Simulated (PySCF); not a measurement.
## Electron correlation in Fr⁶⁹⁺ (francium, charge +69)

Starting occupation: [Ar]. All numbers are calculated (PySCF 2.14, X2C-1e with screened-nucleus spin-orbit coupling, Gaussian nucleus, in an uncontracted even-tempered set (17 s from 8.6 bohr⁻², ratio 2.6; 15 p from 11 bohr⁻², ratio 2.6; 5 d from 12 bohr⁻², ratio 2.8; 3 f from 170 bohr⁻², ratio 2.8)). Frozen: [Ne]; 8 electrons correlated; the 64 highest virtual spinors left out.

MP2 pair energies summed by pair of shells (mhartree):

| pair | energy | share (%) |
| --- | --- | --- |
| 3p3/2-3p3/2 | -208.79 | 44.8 |
| 3p1/2-3p3/2 | -160.41 | 34.4 |
| 3p1/2-3p1/2 | -39.63 | 8.5 |
| 3p3/2-3s1/2 | -26.74 | 5.7 |
| 3p1/2-3s1/2 | -15.57 | 3.3 |
| 3s1/2-3s1/2 | -15.15 | 3.2 |

Total MP2 correlation energy: -466.30 mhartree.

The virtual space was cut to 54 spinors, which keep -450.47 of the -466.30 mhartree of MP2 correlation.

```
  level  correlation energy (mhartree)
   CCSD                        -486.09
    (T)                          -1.08
CCSD(T)                        -487.17
```

Diagnostics: T1 = 0.00011, largest double amplitude 0.029.

Q: Is a single reference adequate?

A: Yes: T1 lies below 0.03 and no double amplitude reaches 0.07.

The coupled-cluster values are those of the cut space; adding the MP2 remainder, -15.83 mhartree, estimates the full space.

At this charge the one-electron X2C treatment keeps the bare 1/r₁₂, with no two-electron picture change or Breit term. The effect here is smaller than on the frozen 1s shell.
